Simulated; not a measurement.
Reaction (redistribution): `C[Si](C)(C)O` + `N=C(N)[SiH2]N` → `C[Si](C)(N)O` + `C[SiH2]C(=N)N`

Computed with an electronic-structure code on PBE0-D4/def2-TZVP structures; ΔE is electronic, products minus reactants. CCSD(T)/CBS adds triple-zeta CCSD(T) − MP2 to the extrapolated MP2 energy (def2 sets, frozen cores). Functionals use def2-TZVPP. B3LYP here is the variant with VWN-RPA as its local correlation; programs differ in this. One conformer a species, not always the lowest.

`C[Si](C)(C)O`:

Cartesian coordinates in Å:
```
C 1.201 -1.010 0.823
Si -0.017 0.249 0.167
C 0.349 0.582 -1.636
C -1.769 -0.337 0.394
O 0.077 1.655 1.044
H 2.232 -0.661 0.720
H 1.119 -1.955 0.279
H 1.020 -1.214 1.882
H 1.368 0.955 -1.776
H -0.339 1.327 -2.045
H 0.250 -0.330 -2.232
H -1.945 -1.269 -0.149
H -2.478 0.408 0.026
H -1.985 -0.515 1.450
H 0.917 2.115 1.052
```

`N=C(N)[SiH2]N`:

Z-matrix (Å, degrees):
```
Si
N 1 1.713
C 1 1.899 2 107.4
H 1 1.486 2 106.9 3 -118.9
H 1 1.494 2 115.8 3 120.7
H 2 1.007 1 121.5 3 -69.4
H 2 1.006 1 120.2 3 141.8
N 3 1.363 1 117.9 2 158.8
N 3 1.278 1 121.9 2 -20.4
H 8 1.002 3 121.0 1 11.0
H 8 1.008 3 117.9 1 170.5
H 9 1.017 3 109.9 1 0.9
```

`C[Si](C)(N)O`:

Z-matrix (Å, degrees):
```
C
Si 1 1.861
H 1 1.093 2 111.1
H 1 1.093 2 110.7 3 120.1
H 1 1.093 2 111.0 3 -120.5
C 2 1.866 1 111.6 3 56.7
N 2 1.720 1 114.7 3 -63.9
O 2 1.654 1 103.5 3 177.4
H 6 1.093 2 110.3 1 58.8
H 6 1.094 2 111.5 1 -60.9
H 6 1.093 2 111.4 1 178.4
H 7 1.006 2 120.6 1 102.5
H 7 1.007 2 121.9 1 -47.6
H 8 0.959 2 115.2 1 166.2
```

`C[SiH2]C(=N)N`:

Z-matrix (Å, degrees):
```
C
Si 1 1.858
H 1 1.092 2 108.8
H 1 1.092 2 111.4 3 120.4
H 1 1.092 2 110.7 3 -118.5
C 2 1.901 1 109.8 3 52.4
H 2 1.488 1 111.9 3 -67.4
H 2 1.495 1 112.0 3 172.3
N 6 1.368 2 118.2 1 150.6
N 6 1.278 2 115.1 1 -33.1
H 9 1.008 6 119.4 2 -173.5
H 9 1.005 6 119.3 2 -19.7
H 10 1.024 6 112.4 2 -177.8
```

Question: Is it downhill or uphill in electronic energy at CCSD(T)/CBS, and by how much? (An estimate is asked.)

Answer: Computed: Downhill: ΔE = -0.09 eV.

Question: What do these levels give: PBE-D4, r2SCAN-D4, B3LYP-D4, ωB97X-V, HF/def2-TZVPP, CCSD/def2-TZVPP? (An estimate is asked.)

Answer: The calculation gave: PBE-D4 -0.08, r2SCAN-D4 -0.08, B3LYP-D4 -0.09, ωB97X-V -0.09, HF/def2-TZVPP -0.12, CCSD/def2-TZVPP -0.11 eV.

Largest T1 diagnostic among the species: 0.013.

Wall-clock times of runs on species here (12 to 15 atoms): PBE-D4/def2-TZVPP single point (4 runs), 2 to 8 s each on 2 to 4 threads, plus one NVIDIA H100 GPU for one of the runs; r2SCAN-D4/def2-TZVPP single point (4 runs), 2.4 to 13 s each on 2 to 4 threads, plus one NVIDIA H100 GPU for one of the runs; PBE0-D4/def2-TZVP relaxation (4 runs), 14 to 46 s each on 2 to 4 threads, plus one NVIDIA H100 GPU for 2 of the runs; PBE0-D4/def2-TZVP vibrational analysis, 2 min on one NVIDIA H100 GPU, with 2 threads. They ran on AMD EPYC 7R13 or Arm Neoverse V1 (where recorded). Some hosts and some GPUs were shared, and the program was a development build.
